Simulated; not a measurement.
## Nudged elastic band run: CH6FNSi

input.yaml

```yaml
crystal:
  periodic: [false, false, false]
  atoms:
    - { symbol: Si, position_ang: [0.465481, 0.141806, -0.036121] }
    - { symbol: C, position_ang: [0.728746, -0.00705, 1.807337] }
    - { symbol: H, position_ang: [-0.227818, -0.102055, 2.335486] }
    - { symbol: H, position_ang: [1.329686, -0.888359, 2.05579] }
    - { symbol: H, position_ang: [1.241792, 0.878826, 2.19674] }
    - { symbol: H, position_ang: [1.713067, 0.372507, -0.807982] }
    - { symbol: "N", position_ang: [-0.568142, 1.478016, -0.350348] }
    - { symbol: H, position_ang: [-1.420255, 1.603537, 0.183136] }
    - { symbol: H, position_ang: [-0.679624, 1.826925, -1.294599] }
    - { symbol: F, position_ang: [-0.125033, -1.280653, -0.555939] }
basis:
  gaussian: { orbitals: "6-31G*" }
hamiltonian:
  xc: b3lyp
  dispersion: d4
neb:
  order_check: false
  images: 9
  f_tol: 0.05
  max_iterations: 48
  final_atoms:
    - { symbol: Si, position_ang: [-1.58125479, -0.1055187, -1.38109019] }
    - { symbol: C, position_ang: [1.36638204, 0.09949773, 1.84584913] }
    - { symbol: H, position_ang: [0.69430651, -0.55013928, 1.28088861] }
    - { symbol: H, position_ang: [1.90194402, -0.4905121, 2.59511561] }
    - { symbol: H, position_ang: [0.78940213, 0.87969552, 2.35407126] }
    - { symbol: H, position_ang: [2.09319524, 0.56004005, 1.16870751] }
    - { symbol: "N", position_ang: [-0.78986681, 1.29928768, -0.78398325] }
    - { symbol: H, position_ang: [-0.1332697, 1.31854313, -0.00800687] }
    - { symbol: H, position_ang: [-0.94200056, 2.21562646, -1.19071308] }
    - { symbol: F, position_ang: [-0.94093808, -1.20302049, -0.34733873] }
  initial_path:
    images:
      - { positions_ang: [[0.465481, 0.141806, -0.036121], [0.728746, -0.00705, 1.807337], [-0.227818, -0.102055, 2.335486], [1.329686, -0.888359, 2.05579], [1.241792, 0.878826, 2.19674], [1.713067, 0.372507, -0.807982], [-0.568142, 1.478016, -0.350348], [-1.420255, 1.603537, 0.183136], [-0.679624, 1.826925, -1.294599], [-0.125033, -1.280653, -0.555939]] }
      - { positions_ang: [[0.37601865, 0.1154898, -0.03187912], [0.81218072, -0.00827892, 1.79000553], [-0.15307535, -0.15187067, 2.28117564], [1.44781264, -0.85451043, 2.06201362], [1.26364134, 0.90328952, 2.18181505], [1.70075115, 0.30489361, -0.59018182], [-0.62583248, 1.48126911, -0.39988588], [-1.51021041, 1.56828267, -0.03376572], [-0.61429823, 1.94679765, -1.16258141], [-0.23908804, -1.28186234, -0.56321589]] }
      - { positions_ang: [[0.28655631, 0.0891736, -0.02763724], [0.89561545, -0.00950784, 1.77267406], [-0.0783327, -0.20168635, 2.22686528], [1.56593928, -0.82066185, 2.06823725], [1.28549069, 0.92775304, 2.16689009], [1.6884353, 0.23728022, -0.37238164], [-0.68352296, 1.48452223, -0.44942375], [-1.60016582, 1.53302834, -0.25066744], [-0.54897245, 2.0666703, -1.03056382], [-0.35314309, -1.28307168, -0.57049278]] }
      - { positions_ang: [[0.19709396, 0.0628574, -0.02339536], [0.97905017, -0.01073676, 1.75534258], [-0.00359005, -0.25150202, 2.17255492], [1.68406592, -0.78681328, 2.07446087], [1.30734003, 0.95221656, 2.15196514], [1.67611944, 0.16966682, -0.15458146], [-0.74121344, 1.48777534, -0.49896163], [-1.69012123, 1.49777401, -0.46756916], [-0.48364668, 2.18654294, -0.89854623], [-0.46719813, -1.28428102, -0.57776967]] }
      - { positions_ang: [[0.10763162, 0.0365412, -0.01915349], [1.06248489, -0.01196568, 1.73801111], [0.0711526, -0.30131769, 2.11824456], [1.80219255, -0.75296471, 2.0806845], [1.32918938, 0.97668008, 2.13704018], [1.66380359, 0.10205343, 0.06321871], [-0.79890392, 1.49102845, -0.5484995], [-1.78007664, 1.46251969, -0.68447088], [-0.4183209, 2.30641559, -0.76652864], [-0.58125317, -1.28549036, -0.58504656]] }
      - { positions_ang: [[0.01816927, 0.01022499, -0.01491161], [1.14591962, -0.01319459, 1.72067964], [0.14589525, -0.35113337, 2.0639342], [1.92031919, -0.71911613, 2.08690812], [1.35103872, 1.00114359, 2.12211523], [1.65148774, 0.03444004, 0.28101889], [-0.8565944, 1.49428157, -0.59803738], [-1.87003205, 1.42726536, -0.9013726], [-0.35299513, 2.42628824, -0.63451105], [-0.69530821, -1.2866997, -0.59232344]] }
      - { positions_ang: [[-0.30171554, -0.01292374, -0.28814732], [1.1900121, 0.00934387, 1.74571354], [0.2555775, -0.39093455, 1.90732508], [1.91664416, -0.67339532, 2.18854962], [1.2387114, 0.97685398, 2.16850643], [1.73982924, 0.13956004, 0.45855662], [-0.84324888, 1.45528279, -0.63522655], [-1.52267958, 1.40552091, -0.72269945], [-0.47079622, 2.38415588, -0.74575146], [-0.74443419, -1.26996386, -0.5433265]] }
      - { positions_ang: [[-0.62160035, -0.03607248, -0.56138304], [1.23410459, 0.03188234, 1.77074743], [0.36525975, -0.43073573, 1.75071596], [1.91296912, -0.62767452, 2.29019112], [1.12638409, 0.95256437, 2.21489764], [1.82817074, 0.24468004, 0.63609434], [-0.82990336, 1.41628401, -0.67241573], [-1.17532711, 1.38377646, -0.54402631], [-0.5885973, 2.34202353, -0.85699186], [-0.79356016, -1.25322802, -0.49432956]] }
      - { positions_ang: [[-0.94148516, -0.05922122, -0.83461876], [1.27819707, 0.0544208, 1.79578133], [0.474942, -0.47053692, 1.59410684], [1.90929409, -0.58195371, 2.39183261], [1.01405677, 0.92827475, 2.26128885], [1.91651224, 0.34980005, 0.81363206], [-0.81655785, 1.37728524, -0.7096049], [-0.82797464, 1.36203202, -0.36535316], [-0.70639839, 2.29989117, -0.96823227], [-0.84268613, -1.23649217, -0.44533262]] }
      - { positions_ang: [[-1.26136997, -0.08236996, -1.10785447], [1.32228956, 0.07695927, 1.82081523], [0.58462425, -0.5103381, 1.43749773], [1.90561906, -0.5362329, 2.49347411], [0.90172945, 0.90398514, 2.30768005], [2.00485374, 0.45492005, 0.99116979], [-0.80321233, 1.33828646, -0.74679407], [-0.48062217, 1.34028757, -0.18668001], [-0.82419948, 2.25775881, -1.07947267], [-0.89181211, -1.21975633, -0.39633567]] }
      - { positions_ang: [[-1.58125479, -0.1055187, -1.38109019], [1.36638204, 0.09949773, 1.84584913], [0.69430651, -0.55013928, 1.28088861], [1.90194402, -0.4905121, 2.59511561], [0.78940213, 0.87969552, 2.35407126], [2.09319524, 0.56004005, 1.16870751], [-0.78986681, 1.29928768, -0.78398325], [-0.1332697, 1.31854313, -0.00800687], [-0.94200056, 2.21562646, -1.19071308], [-0.94093808, -1.20302049, -0.34733873]] }
```

Command:

```bash
$ dft run input.yaml --threads 1 --pin off --max-ram 2048MiB --backend cpu --events-out ev --progress --plain --runs-dir out
```

Output, in part (warnings, iteration lines):

```
NEB end point (image 0): max|allowed force component| = 1.464e-2 eV/Å (the criterion of neb.relax_end_points is 1.000e-2)
NEB end point (image 10): max|allowed force component| = 2.326e-2 eV/Å (the criterion of neb.relax_end_points is 1.000e-2)
NEB iter   1: max|band force component| = 5.098e2 eV/Å  barrier→ = 83.9923 eV  barrier← = 82.8529 eV  Δτ_max = 0.2000 Å  (283 SCF iters)
NEB iter   2: max|band force component| = 1.925e2 eV/Å  barrier→ = 39.5798 eV  barrier← = 38.4404 eV  Δτ_max = 0.2000 Å  (265 SCF iters)
NEB iter   3: max|band force component| = 1.222e2 eV/Å  barrier→ = 24.0914 eV  barrier← = 22.9519 eV  Δτ_max = 0.2000 Å  (252 SCF iters)
NEB iter   4: max|band force component| = 5.717e1 eV/Å  barrier→ = 12.0215 eV  barrier← = 10.8820 eV  Δτ_max = 0.2000 Å  (250 SCF iters)
NEB iter   5: max|band force component| = 2.818e1 eV/Å  barrier→ = 7.0710 eV  barrier← = 5.9316 eV  Δτ_max = 0.2000 Å  (252 SCF iters)
NEB iter   6: max|band force component| = 1.281e1 eV/Å  barrier→ = 4.5874 eV  barrier← = 3.4480 eV  Δτ_max = 0.2000 Å  (256 SCF iters)
NEB iter   7: max|band force component| = 6.710e0 eV/Å  barrier→ = 3.4492 eV  barrier← = 2.3097 eV  Δτ_max = 0.2000 Å  (250 SCF iters)
NEB iter   8: max|band force component| = 7.017e0 eV/Å  barrier→ = 3.4009 eV  barrier← = 2.2614 eV  Δτ_max = 0.1033 Å  (247 SCF iters)
NEB iter   9: max|band force component| = 4.597e0 eV/Å  barrier→ = 3.5704 eV  barrier← = 2.4310 eV  Δτ_max = 0.1009 Å  (240 SCF iters)
NEB iter  10: max|band force component| = 2.317e0 eV/Å  barrier→ = 3.7715 eV  barrier← = 2.6320 eV  Δτ_max = 0.1010 Å  (245 SCF iters)
NEB iter  11: max|band force component| = 1.099e0 eV/Å  barrier→ = 4.0201 eV  barrier← = 2.8806 eV  Δτ_max = 0.2000 Å  (241 SCF iters)
NEB iter  12: max|band force component| = 1.176e0 eV/Å  barrier→ = 4.2564 eV  barrier← = 3.1170 eV  Δτ_max = 0.1023 Å  (255 SCF iters)
NEB iter  13: max|band force component| = 4.491e0 eV/Å  barrier→ = 4.0359 eV  barrier← = 2.8965 eV  Δτ_max = 0.0506 Å  (242 SCF iters)
NEB iter  14: max|band force component| = 8.276e-1 eV/Å  barrier→ = 3.8372 eV  barrier← = 2.6978 eV  Δτ_max = 0.1018 Å  (235 SCF iters)
NEB iter  15: max|band force component| = 1.261e0 eV/Å  barrier→ = 3.6166 eV  barrier← = 2.4771 eV  Δτ_max = 0.1015 Å  (242 SCF iters)
NEB iter  16: max|band force component| = 1.664e0 eV/Å  barrier→ = 3.2251 eV  barrier← = 2.0856 eV  Δτ_max = 0.0505 Å  (244 SCF iters)
NEB iter  17: max|band force component| = 1.359e0 eV/Å  barrier→ = 2.8664 eV  barrier← = 1.7269 eV  Δτ_max = 0.1009 Å  (232 SCF iters)
NEB iter  18: max|band force component| = 1.450e0 eV/Å  barrier→ = 2.2916 eV  barrier← = 1.1522 eV  Δτ_max = 0.2000 Å  (244 SCF iters)
NEB iter  19: max|band force component| = 2.166e0 eV/Å  barrier→ = 2.8266 eV  barrier← = 1.6871 eV  Δτ_max = 0.2000 Å  (247 SCF iters)
NEB iter  20: max|band force component| = 1.937e0 eV/Å  barrier→ = 2.7941 eV  barrier← = 1.6546 eV  Δτ_max = 0.1995 Å  (249 SCF iters)
NEB iter  21: max|band force component| = 1.477e0 eV/Å  barrier→ = 2.0675 eV  barrier← = 0.9281 eV  Δτ_max = 0.1997 Å  (244 SCF iters)
NEB iter  22: max|band force component| = 1.576e0 eV/Å  barrier→ = 1.6885 eV  barrier← = 0.5491 eV  Δτ_max = 0.1008 Å  (250 SCF iters)
NEB iter  23: max|band force component| = 9.266e-1 eV/Å  barrier→ = 1.6223 eV  barrier← = 0.4829 eV  Δτ_max = 0.2000 Å  (235 SCF iters)
NEB iter  24: max|band force component| = 6.672e-1 eV/Å  barrier→ = 1.5412 eV  barrier← = 0.4018 eV  Δτ_max = 0.1975 Å  (248 SCF iters)
NEB iter  25: max|band force component| = 7.422e-1 eV/Å  barrier→ = 1.4880 eV  barrier← = 0.3485 eV  Δτ_max = 0.1001 Å  (244 SCF iters)
NEB iter  26: max|band force component| = 2.458e0 eV/Å  barrier→ = 1.3839 eV  barrier← = 0.2445 eV  CI = image 2  Δτ_max = 0.1984 Å  (236 SCF iters)
NEB iter  27: max|band force component| = 2.720e0 eV/Å  barrier→ = 1.8385 eV  barrier← = 0.6991 eV  CI = image 2  Δτ_max = 0.1961 Å  (246 SCF iters)
NEB iter  28: max|band force component| = 2.247e0 eV/Å  barrier→ = 2.2148 eV  barrier← = 1.0754 eV  CI = image 2  Δτ_max = 0.1984 Å  (244 SCF iters)
NEB iter  29: max|band force component| = 2.229e0 eV/Å  barrier→ = 2.3579 eV  barrier← = 1.2185 eV  CI = image 2  Δτ_max = 0.1984 Å  (245 SCF iters)
NEB iter  30: max|band force component| = 2.413e0 eV/Å  barrier→ = 2.2525 eV  barrier← = 1.1130 eV  CI = image 2  Δτ_max = 0.2000 Å  (240 SCF iters)
NEB iter  31: max|band force component| = 2.378e0 eV/Å  barrier→ = 1.9615 eV  barrier← = 0.8220 eV  CI = image 2  Δτ_max = 0.1986 Å  (245 SCF iters)
NEB iter  32: max|band force component| = 2.634e0 eV/Å  barrier→ = 1.5133 eV  barrier← = 0.3738 eV  CI = image 2  Δτ_max = 0.2000 Å  (242 SCF iters)
NEB iter  33: max|band force component| = 1.809e0 eV/Å  barrier→ = 1.2293 eV  barrier← = 0.0899 eV  CI = image 3  Δτ_max = 0.2000 Å  (244 SCF iters)
NEB iter  34: max|band force component| = 1.119e0 eV/Å  barrier→ = 1.2538 eV  barrier← = 0.1144 eV  CI = image 3  Δτ_max = 0.2000 Å  (245 SCF iters)
NEB iter  35: max|band force component| = 1.056e0 eV/Å  barrier→ = 1.2870 eV  barrier← = 0.1475 eV  CI = image 3  Δτ_max = 0.2000 Å  (244 SCF iters)
NEB iter  36: max|band force component| = 6.619e-1 eV/Å  barrier→ = 1.3857 eV  barrier← = 0.2462 eV  CI = image 3  Δτ_max = 0.2000 Å  (243 SCF iters)
NEB iter  37: max|band force component| = 1.066e0 eV/Å  barrier→ = 1.7552 eV  barrier← = 0.6157 eV  CI = image 3  Δτ_max = 0.2000 Å  (241 SCF iters)
NEB iter  38: max|band force component| = 1.500e0 eV/Å  barrier→ = 1.6065 eV  barrier← = 0.4670 eV  CI = image 3  Δτ_max = 0.1025 Å  (247 SCF iters)
NEB iter  39: max|band force component| = 1.145e0 eV/Å  barrier→ = 1.7603 eV  barrier← = 0.6209 eV  CI = image 3  Δτ_max = 0.2000 Å  (238 SCF iters)
NEB iter  40: max|band force component| = 1.415e0 eV/Å  barrier→ = 1.9051 eV  barrier← = 0.7656 eV  CI = image 3  Δτ_max = 0.2000 Å  (247 SCF iters)
NEB iter  41: max|band force component| = 1.910e0 eV/Å  barrier→ = 2.2206 eV  barrier← = 1.0812 eV  CI = image 3  Δτ_max = 0.2000 Å  (237 SCF iters)
NEB iter  42: max|band force component| = 2.104e0 eV/Å  barrier→ = 2.4005 eV  barrier← = 1.2611 eV  CI = image 3  Δτ_max = 0.2000 Å  (245 SCF iters)
NEB iter  43: max|band force component| = 2.245e0 eV/Å  barrier→ = 2.5623 eV  barrier← = 1.4229 eV  CI = image 3  Δτ_max = 0.2000 Å  (240 SCF iters)
NEB iter  44: max|band force component| = 2.146e0 eV/Å  barrier→ = 2.7307 eV  barrier← = 1.5912 eV  CI = image 3  Δτ_max = 0.1960 Å  (248 SCF iters)
NEB iter  45: max|band force component| = 1.793e0 eV/Å  barrier→ = 2.9437 eV  barrier← = 1.8043 eV  CI = image 3  Δτ_max = 0.1993 Å  (242 SCF iters)
NEB iter  46: max|band force component| = 1.491e0 eV/Å  barrier→ = 3.0782 eV  barrier← = 1.9388 eV  CI = image 3  Δτ_max = 0.2000 Å  (238 SCF iters)
NEB iter  47: max|band force component| = 1.293e0 eV/Å  barrier→ = 3.3465 eV  barrier← = 2.2070 eV  CI = image 3  Δτ_max = 0.2000 Å  (243 SCF iters)
NEB iter  48: max|band force component| = 8.859e-1 eV/Å  barrier→ = 3.6509 eV  barrier← = 2.5114 eV  CI = image 3  Δτ_max = 0.1995 Å  (240 SCF iters)
Error: NEB band did not converge after 48 iterations: max|band force component| = 8.86e-1 eV/Å (threshold 5.0e-2); raise `neb.max_iterations` in a new run, which can start from the last band evaluated (`neb.initial_path`, with `crystal.atoms` and `neb.final_atoms` set to its first and last images), …
```

The run ended unconverged. The band didn't meet its force threshold, so its energies are provisional: the largest band force was still 0.89 eV/Å, and over the last iterations the top moved between 3.08 and 3.65 eV. Neighbouring images lie up to 2.8 Å apart, so the band is torn or far too coarse. The orbitals stay closed-shell, which can raise the energy where a bond breaks towards radicals; this wasn't checked here.

Final band (atoms are numbered from 1 in the order of the input):

| image | path coordinate (Å) | energy (kJ/mol) | Si1–C2 (Å) | Si1–H6 (Å) | C2–H6 (Å) |
| --- | --- | --- | --- | --- | --- |
| 0 | 0.00 | 0.0 | 1.87 | 1.49 | 2.82 |
| 1 | 1.57 | 4.6 | 1.88 | 1.48 | 2.83 |
| 2 | 3.14 | 1.1 | 1.88 | 1.49 | 2.87 |
| 3 | 4.71 | 352.3 | 2.29 | 1.47 | 1.56 |
| 4 | 7.50 | 115.2 | 3.72 | 3.50 | 1.09 |
| 5 | 10.28 | 115.4 | 3.85 | 3.53 | 1.09 |
| 6 | 13.06 | 110.4 | 4.28 | 4.51 | 1.10 |
| 7 | 15.83 | 113.8 | 4.28 | 3.49 | 1.09 |
| 8 | 18.60 | 116.3 | 4.13 | 3.74 | 1.09 |
| 9 | 21.34 | 110.2 | 4.47 | 3.53 | 1.09 |
| 10 | 24.09 | 109.9 | 4.38 | 4.52 | 1.09 |

Run time: 21 min on 1 thread of Arm Neoverse V1 (shared host), peak memory 0.18 GiB.
